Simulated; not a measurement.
Isolated molecules relaxed with PBE0-D4/def2-TZVP; ΔE leaves out vibrations. CCSD(T)/CBS adds triple-zeta CCSD(T) − MP2 to the extrapolated MP2 energy (def2 sets, frozen cores). This one scheme is used for every species. DFT in def2-TZVPP. One conformer a species, not always the lowest.

Consider the ligand exchange at the Si–C bond: `NC#C[SiH2][SiH3]` + CH₃NH₂ → `CN[SiH2][SiH3]` + `C#CN`.

Q: Is it downhill or uphill in electronic energy at CCSD(T)/CBS, and by how much? (An estimate is asked.)

A: the program gave: Uphill: ΔE = +0.06 eV.

Q: What do these levels give: PBE0-D4, ωB97X-V, PBE0, CAM-B3LYP, LC-ωPBE, CCSD(T)/def2-TZVPP? (Best estimate.)

A: the program gave: PBE0-D4 0.11, ωB97X-V 0.06, PBE0 0.13, CAM-B3LYP 0.05, LC-ωPBE 0.06, CCSD(T)/def2-TZVPP 0.08 eV.

Largest T1 diagnostic among the species: 0.013.

From BLYP to BHLYP (50 % exact exchange), in def2-TZVPP and without D4, ΔE moves by −0.05 eV. The D4 term adds −0.04 eV with B3LYP and −0.02 eV with PBE0; it sums over pairs of atoms, weighted by their polarisabilities, and B3LYP, whose exchange is more repulsive, gets the larger term. Leaving LDA and LC-ωPBE aside and taking each functional with its dispersion term where it has one, the values, not all of them listed here, spread over 0.11 eV, from CAM-B3LYP-D4 to B97M-V. LDA lies −0.08 eV from PBE without D4.

B3LYP here is the variant with VWN-RPA as its local correlation; programs differ in this.

Wall times of runs on species here (6 to 13 atoms): PBE0-D4/def2-TZVPP single point (4 runs), 0.6 to 3.3 s each on 2 to 4 threads; LC-wPBE/def2-TZVPP single point, 2.8 s on 4 threads; B97M-V/def2-TZVPP single point (4 runs), 1.4 to 9.5 s each on 2 to 4 threads; PBE0-D4/def2-TZVP vibrational analysis (4 runs), 15 s to 2.7 min each on 2 to 4 threads. The processor was Arm Neoverse V1 (where recorded). Some hosts were shared, and the program was a development build.
